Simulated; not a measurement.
A set of 12 reactions (group exchange), with CCSD(T)/CBS values in kJ/mol:

| reaction | ΔE |
| --- | --- |
| `[F][SnH2][PH]S` + `C=C(N)O` → `C=[C](N)[SnH2][F]` + `OPS` | -10.5 |
| `CCC[O][AlH2]` + `[F][InH][F]` → `C[CH2][In]([F])[F]` + `C[O][AlH2]` | -13.7 |
| `BC(C)C=O` + `Cl[CH2][GeH3]` → `B[CH2][GeH3]` + `CC(Cl)C=O` | -40.1 |
| `C#[C][GeH2][GaH2]` + `O/C=C\Cl` → `O/C=[C](/Cl)[GaH2]` + `C#[C][GeH3]` | 46.6 |
| `[SiH3]/C=[CH]/[GeH3]` + `NC1=C[SiH2]1` → `NC1=C[SiH]1[SiH3]` + `C=[CH][GeH3]` | -3.9 |
| `[SiH3]/C=[CH]/[GeH3]` + `C=[CH][AlH2]` → `C=[C]([AlH2])[GeH3]` + `C=C[SiH3]` | -6.1 |
| `[Cl][Ge]([Cl])([Cl])[c]1ccccc1` + `CC=O` → `CC(=O)c1ccccc1` + `[Cl][GeH]([Cl])[Cl]` | 7.7 |
| `BC[CH2][GaH2]` + `[SiH3][GeH3]` → `B[CH2][GeH2][SiH3]` + `[CH3][GaH2]` | -61.5 |
| `S[SiH2][CH2][GaH2]` + SiH₄ → `[SiH3][SiH2][CH2][GaH2]` + H₂S | 60.7 |
| `[CH3][AlH][SiH](O)F` + SiH₄ → `[CH3][AlH][SiH](F)[SiH3]` + H₂O | 99.9 |
| `[SiH3][O][InH][Cl]` + `CC` → `C[CH2][InH][O][SiH3]` + HCl | 140.2 |
| `F[SiH]([SiH3])[GeH3]` + `[AlH]1[SiH2][S]1` → `[SiH3][SiH]1[AlH][S]1` + `F[SiH2][GeH3]` | -13.8 |

Isolated molecules relaxed with PBE0-D4/def2-TZVP; ΔE leaves out vibrations. CCSD(T)/CBS adds triple-zeta CCSD(T) − MP2 to the extrapolated MP2 energy (def2 sets, frozen cores). This one scheme is used for every species. Double bonds are as drawn, so ΔE can hold a change between cis and trans. Functionals use def2-TZVPP. B3LYP here is the variant with VWN-RPA as its local correlation; programs differ in this. def2 core potentials past Kr. For Ga, Ge, In, Sn outer-core shells are correlated without core-valence functions, which leaves a few kJ/mol of doubt a bond. Scalar relativity is left out up to krypton. Each species was taken in one conformer, which may not be the lowest. Close contacts that the SMILES don't draw, and that count in the energies: Ga···O 2.36 Å in `O/C=[C](/Cl)[GaH2]`.

(1) Give the mean, mean absolute and largest difference (level minus CCSD(T)/CBS, kJ/mol) for: r2SCAN-D4, B3LYP-D4, ωB97X-V, ωB97M-V, B2PLYP, PBE0, B3LYP, MP2/def2-TZVPP, SCS-MP2/def2-TZVPP, CCSD/def2-TZVPP, HF/def2-QZVPP, HF/CBS(def2), MP2/CBS(def2), CCSD/CBS(def2). (An estimate is asked.)

The largest T1 diagnostic in the set is 0.017, for `[F][InH][F]` (customary mark 0.02).

CCSD(T)/CBS is a level of theory with its own doubt, and the functionals carry their triple-zeta basis error, so these figures describe this set and don't rank the functionals.

Answers

(1) The program gave:
```json
{"level": "r2SCAN-D4", "mean": "2.0", "mean absolute": "5.2", "largest": "12.0"}
{"level": "B3LYP-D4", "mean": "2.0", "mean absolute": "3.2", "largest": "10.9"}
{"level": "ωB97X-V", "mean": "2.9", "mean absolute": "4.3", "largest": "9.4"}
{"level": "ωB97M-V", "mean": "3.2", "mean absolute": "4.0", "largest": "8.0"}
{"level": "B2PLYP", "mean": "2.4", "mean absolute": "3.3", "largest": "10.3"}
{"level": "PBE0", "mean": "1.9", "mean absolute": "8.3", "largest": "18.0"}
{"level": "B3LYP", "mean": "2.9", "mean absolute": "5.5", "largest": "14.3"}
{"level": "MP2/def2-TZVPP", "mean": "0.8", "mean absolute": "4.7", "largest": "10.3"}
{"level": "SCS-MP2/def2-TZVPP", "mean": "1.4", "mean absolute": "4.5", "largest": "15.0"}
{"level": "CCSD/def2-TZVPP", "mean": "1.1", "mean absolute": "2.4", "largest": "6.6"}
{"level": "HF/def2-QZVPP", "mean": "8.1", "mean absolute": "14.0", "largest": "38.2"}
{"level": "HF/CBS(def2)", "mean": "8.1", "mean absolute": "14.0", "largest": "38.2"}
{"level": "MP2/CBS(def2)", "mean": "0.8", "mean absolute": "4.3", "largest": "9.3"}
{"level": "CCSD/CBS(def2)", "mean": "1.0", "mean absolute": "1.8", "largest": "3.6"}
```

Wall-clock times of runs on species here (2 to 17 atoms): PBE0-D4/def2-TZVPP single point (46 runs), 0.2 to 12 s each on 2 to 4 threads, plus one NVIDIA H100 GPU for 3 of the runs; r2SCAN-D4/def2-TZVPP single point (46 runs), 0.45 to 12 s each on 2 to 4 threads, plus one NVIDIA H100 GPU for 3 of the runs; B97M-V/def2-TZVPP single point (41 runs), 0.55 to 18 s each on 2 to 4 threads, plus one NVIDIA H100 GPU for 3 of the runs; wB97M-V/def2-TZVPP single point (46 runs), 0.55 to 22 s each on 2 to 4 threads, plus one NVIDIA H100 GPU for 3 of the runs; PBE0-D4/def2-TZVP relaxation (46 runs), 0.6 s to 2.3 min each on 2 to 4 threads, plus one NVIDIA H100 GPU for 3 of the runs; PBE0-D4/def2-TZVP vibrational analysis (40 runs), 0.8 s to 4.2 min each on 2 to 4 threads, plus one NVIDIA H100 GPU for 2 of the runs. They ran on various AMD EPYC, Arm Neoverse and Intel Xeon processors (where recorded). Some hosts and some GPUs were shared with other jobs. The program was a development build.
